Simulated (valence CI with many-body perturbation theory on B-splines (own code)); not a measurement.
## E1 transitions of Og104+

Calculated by valence CI with perturbative core correlation (CI+MBPT): four valence electrons over a frozen Dirac-Fock core [Ne], radial functions for each j: 11 s, 11 p, 9 d, 7 f, 5 g, 2 h, 1 i, with the one-electron correlation potential Σ1, the two-electron term Σ2, the three-electron term Σ3, Breit, model QED; selected CI, second order for the rest (own B-spline code, finite nucleus).

The last digits are not significant, and no measured levels were compared; by estimate large intervals hold to a few tenths of a per cent, small ones and those within an open d or f shell to about a per cent. The start configuration was taken from a lighter ion of the sequence.

Lines 201 to 246 of 246 in falling wavelength, among levels below 9969.0 eV, chosen from the strongest by gf and those to the six lowest levels. Wavelengths and rates use the calculated energies. Electric multipoles are in the length gauge, E1 and E2 with the static RPA response of the core. Weak lines are less certain than strong ones. Lines between different terms over intervals too small for the method are left out, as are lines whose strength nearly cancels. The highest levels of a list are the least certain.

Levels are named by their leading jj configuration (3d3/2^4 stands for four electrons in 3d with j = 3/2), which in mixed levels can hold well under half, so a name can repeat and another be missing. Letters in brackets count levels of one name in rising energy.

| λ vac (nm) | Upper | Lower | A (s⁻¹) | S (a.u.) |
| --- | --- | --- | --- | --- |
| 0.2391 | (3p1/2^2 3p3/2 3d3/2) J=3 | (3s^2 3p1/2 3p3/2) J=2 | 5.07e+11 | 2.40e-05 |
| 0.2390 | (3p1/2^2 3d3/2^2) J=2 | (3s^2 3p1/2 3d3/2) J=2 | 3.00e+11 | 1.01e-05 |
| 0.2390 | (3p1/2^2 3p3/2 3d3/2) J=1 | (3s^2 3p1/2 3p3/2) J=2 | 2.89e+10 | 5.83e-07 |
| 0.2389 | (3p1/2^2 3p3/2 3d3/2) J=0 | (3s^2 3p1/2 3p3/2) J=1 | 2.29e+11 | 1.54e-06 |
| 0.2389 | (3s 3p1/2 3d3/2^2) J=2 [b] | (3s^2 3p1/2 3p3/2) J=2 | 7.27e+10 | 2.44e-06 |
| 0.2387 | (3s 3p1/2 3p3/2 3d5/2) J=2 [c] | (3s^2 3p1/2 3d3/2) J=2 | 8.42e+09 | 2.83e-07 |
| 0.2387 | (3s 3p1/2 3p3/2 3d5/2) J=1 [c] | (3s^2 3p1/2 3d3/2) J=2 | 1.15e+11 | 2.32e-06 |
| 0.2387 | (3s 3p1/2 3p3/2 3d5/2) J=3 [d] | (3s^2 3p1/2 3d3/2) J=2 | 2.18e+09 | 1.02e-07 |
| 0.2386 | (3s 3p1/2 3p3/2 3d5/2) J=1 [b] | (3s 3p1/2^2 3p3/2) J=1 | 2.83e+11 | 5.69e-06 |
| 0.2384 | (3p1/2^2 3p3/2 3d3/2) J=1 | (3s^2 3p1/2 3p3/2) J=1 | 1.87e+11 | 3.74e-06 |
| 0.2383 | (3s 3p1/2 3d3/2^2) J=2 [b] | (3s^2 3p1/2 3p3/2) J=1 | 5.24e+10 | 1.75e-06 |
| 0.2383 | (3s 3p1/2 3p3/2 3d5/2) J=3 [b] | (3s 3p1/2^2 3p3/2) J=2 | 1.43e+10 | 6.68e-07 |
| 0.2383 | (3s^2 3p3/2 3d5/2) J=2 | (3s^2 3p1/2 3p3/2) J=2 | 3.88e+11 | 1.29e-05 |
| 0.2379 | (3s 3p1/2 3p3/2 3d5/2) J=2 [d] | (3s^2 3p1/2 3d3/2) J=2 | 1.03e+10 | 3.43e-07 |
| 0.2379 | (3s 3p1/2 3p3/2 3d5/2) J=1 [a] | (3s 3p1/2^2 3p3/2) J=2 | 3.10e+10 | 6.18e-07 |
| 0.2378 | (3p1/2^2 3d3/2^2) J=2 | (3s 3p1/2^2 3p3/2) J=1 | 7.08e+11 | 2.35e-05 |
| 0.2377 | (3s^2 3p3/2 3d5/2) J=2 | (3s^2 3p1/2 3p3/2) J=1 | 1.67e+10 | 5.52e-07 |
| 0.2375 | (3s 3p1/2 3d3/2^2) J=3 | (3s^2 3p1/2 3p3/2) J=2 | 6.35e+10 | 2.94e-06 |
| 0.2375 | (3s 3p1/2 3p3/2 3d5/2) J=2 [c] | (3s 3p1/2^2 3p3/2) J=1 | 2.78e+11 | 9.20e-06 |
| 0.2375 | (3s 3p1/2 3p3/2 3d5/2) J=2 [b] | (3s 3p1/2^2 3p3/2) J=2 | 1.03e+12 | 3.40e-05 |
| 0.2375 | (3s 3p1/2 3p3/2 3d5/2) J=1 [c] | (3s 3p1/2^2 3p3/2) J=1 | 8.49e+10 | 1.68e-06 |
| 0.2374 | (3s 3p1/2 3p3/2 3d5/2) J=0 | (3s 3p1/2^2 3p3/2) J=1 | 4.65e+12 | 3.08e-05 |
| 0.2370 | (3s 3p1/2 3p3/2 3d5/2) J=3 [c] | (3s 3p1/2^2 3p3/2) J=2 | 1.85e+12 | 8.49e-05 |
| 0.2368 | (3s^2 3p3/2 3d5/2) J=3 | (3s^2 3p1/2 3p3/2) J=2 | 6.49e+09 | 2.98e-07 |
| 0.2367 | (3s 3p1/2 3p3/2 3d5/2) J=2 [d] | (3s 3p1/2^2 3p3/2) J=1 | 3.46e+11 | 1.13e-05 |
| 0.2366 | (3s 3p1/2 3p3/2 3d5/2) J=1 [b] | (3s 3p1/2^2 3p3/2) J=2 | 7.63e+11 | 1.50e-05 |
| 0.2358 | (3s^2 3p3/2 3d5/2) J=1 | (3s^2 3p1/2 3p3/2) J=2 | 6.25e+11 | 1.21e-05 |
| 0.2356 | (3s 3p1/2 3p3/2 3d5/2) J=2 [c] | (3s 3p1/2^2 3p3/2) J=2 | 1.41e+11 | 4.56e-06 |
| 0.2355 | (3s 3p1/2 3p3/2 3d5/2) J=1 [c] | (3s 3p1/2^2 3p3/2) J=2 | 4.77e+10 | 9.23e-07 |
| 0.2355 | (3p1/2^2 3d3/2^2) J=0 | (3s 3p1/2^2 3p3/2) J=1 | 8.61e+10 | 5.55e-07 |
| 0.2353 | (3s^2 3p3/2 3d5/2) J=1 | (3s^2 3p1/2 3p3/2) J=1 | 4.43e+10 | 8.54e-07 |
| 0.2350 | (3s^2 3d3/2 3d5/2) J=3 | (3s^2 3p1/2 3d3/2) J=2 | 5.17e+09 | 2.32e-07 |
| 0.2348 | (3s 3p1/2 3p3/2 3d5/2) J=2 [d] | (3s 3p1/2^2 3p3/2) J=2 | 6.50e+11 | 2.08e-05 |
| 0.2343 | (3s^2 3d3/2 3d5/2) J=2 | (3s^2 3p1/2 3d3/2) J=2 | 9.23e+10 | 2.93e-06 |
| 0.2342 | (3s 3p1/2 3d3/2^2) J=0 | (3s^2 3p1/2 3p3/2) J=1 | 1.18e+10 | 7.49e-08 |
| 0.2338 | (3s^2 3d3/2 3d5/2) J=1 | (3s^2 3p1/2 3d3/2) J=2 | 9.02e+09 | 1.71e-07 |
| 0.2337 | (3s 3p1/2 3d3/2^2) J=2 [c] | (3s^2 3p1/2 3p3/2) J=2 | 6.45e+10 | 2.03e-06 |
| 0.2335 | (3s 3p1/2 3d3/2^2) J=1 [b] | (3s^2 3p1/2 3p3/2) J=1 | 6.67e+09 | 1.26e-07 |
| 0.2331 | (3s 3p1/2 3d3/2^2) J=2 [c] | (3s^2 3p1/2 3p3/2) J=1 | 1.75e+11 | 5.48e-06 |
| 0.2331 | (3s^2 3d3/2 3d5/2) J=2 | (3s 3p1/2^2 3p3/2) J=1 | 3.80e+10 | 1.19e-06 |
| 0.2326 | (3s^2 3d3/2 3d5/2) J=1 | (3s 3p1/2^2 3p3/2) J=1 | 7.04e+09 | 1.31e-07 |
| 0.2319 | (3s^2 3d3/2 3d5/2) J=3 | (3s 3p1/2^2 3p3/2) J=2 | 1.69e+11 | 7.28e-06 |
| 0.2308 | (3s^2 3d3/2 3d5/2) J=1 | (3s 3p1/2^2 3p3/2) J=2 | 1.68e+11 | 3.05e-06 |
| 0.2111 | (3s 3p1/2 3d3/2 3d5/2) J=3 | (3s^2 3p1/2 3p3/2) J=2 | 2.80e+09 | 9.11e-08 |
| 0.1449 | (3s 3p1/2 3p3/2^2) J=1 [b] | (3s^2 3p1/2^2) J=0 | 9.05e+10 | 4.08e-07 |
| 0.1327 | (3s^2 3p3/2 3d5/2) J=1 | (3s^2 3p1/2^2) J=0 | 1.52e+10 | 5.26e-08 |

The calculation behind this took 3.8 min on one thread of Arm Neoverse V2. The host was shared, so the time is rough.
